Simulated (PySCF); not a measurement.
Choosing a molecule for a target property.

All species are isolated and taken at one optimised geometry, non-relativistic unless stated. Electronic properties by PySCF.

Dipoles, sizes and rotational constants follow the conformer. The torsions of the flexible species, by atom-mapped SMILES:
- `[SiH3:1][P:2]([SiH3:3])[SiH2:4][CH:5]1[CH2:6][CH2:7]1`: Si1–P2–Si4–C5 62°, P2–Si4–C5–C6 -158°
- `[CH:1]#[C:2][CH2:3][c+:4]1[cH:5][cH:6]1`: C2–C3–C4–C5 85°

(1) Wanted: vertical ionisation energy below 8.5 eV (ΔSCF CAM-B3LYP/def2-SVPD) and HOMO energy above -12 eV (CAM-B3LYP/def2-SVPD), at PBE0-D3(BJ)/def2-SVP geometries. Which candidate meets both?
A. `[Cl][Ti]([Cl])([Cl])[Cl]`
B. `C=[N][AlH2-][AsH3+]`
C. `[SiH3]P([SiH3])[SiH2]C1CC1`
D. `C#CC[c+]1cc1`

(2) Wanted: smallest rotational constant below 1.7 GHz (PBE0-D3(BJ)/def2-SVP) and static isotropic polarisability above 100 au (CAM-B3LYP/def2-SVPD), at PBE0-D3(BJ)/def2-SVP geometries. Which candidate meets both?
A. `C=[N][AlH2-][AsH3+]`
B. `[H][Al]([CH3])[CH3]`
C. `C#CC[c+]1cc1`
D. `C1CC1[SiH2]P([SiH3])[SiH3]`

(3) Wanted: electronic spatial extent ⟨r²⟩ about the centre of nuclear charge above 930 bohr² (CAM-B3LYP/def2-SVPD) and lowest singlet excitation below 4.5 eV (TDDFT CAM-B3LYP/def2-SVPD), at PBE0-D3(BJ)/def2-SVP geometries. Which candidate meets both?
A. `C=[N][AlH2-][AsH3+]`
B. `[H][Al]([CH3])[CH3]`
C. `C#CC[c+]1cc1`
D. `[SiH3]P([SiH3])[SiH2]C1CC1`
E. `[Cl][Ti]([Cl])([Cl])[Cl]`
F. `CP(C)(C)=[Se]`

## Answers

(1) B. Computed values:
```csv
species,vertical ionisation energy,HOMO energy
C=[N][AlH2-][AsH3+],8.10 eV,-7.40 eV
[SiH3]P([SiH3])[SiH2]C1CC1,8.88 eV,-8.37 eV
[Cl][Ti]([Cl])([Cl])[Cl],11.90 eV,-11.03 eV
C#CC[c+]1cc1,14.78 eV,-13.68 eV
```

(2) D. Computed values:
```csv
species,smallest rotational constant,static isotropic polarisability
C1CC1[SiH2]P([SiH3])[SiH3],0.583 GHz,146.1 au
C=[N][AlH2-][AsH3+],1.229 GHz,88.2 au
C#CC[c+]1cc1,2.143 GHz,56.5 au
[H][Al]([CH3])[CH3],4.314 GHz,54.1 au
```

(3) E. Computed values:
```
                   species  electronic spatial extent ⟨r²⟩ about the centre of nuclear charge  lowest singlet excitation
       [H][Al]([CH3])[CH3]                                                          348 bohr²                    5.53 eV
              C#CC[c+]1cc1                                                          568 bohr²                    4.68 eV
       C=[N][AlH2-][AsH3+]                                                          918 bohr²                    3.41 eV
             CP(C)(C)=[Se]                                                          937 bohr²                    5.13 eV
  [Cl][Ti]([Cl])([Cl])[Cl]                                                         1279 bohr²                    4.31 eV
[SiH3]P([SiH3])[SiH2]C1CC1                                                         2062 bohr²                    6.12 eV
```

Wall times: TDDFT CAM-B3LYP/def2-SVPD (6 runs, 5 to 20 atoms), 8.1 s to 3.2 min each; PBE0-D3(BJ)/def2-SVP geometry optimisation (4 runs, 10 to 20 atoms), 9.7 s to 1.8 min each. They ran on one thread of various AMD EPYC and Intel Xeon processors (where recorded). The times give a sense of scale, and aren't a controlled comparison. Some hosts were shared with other jobs, which can slow a run.
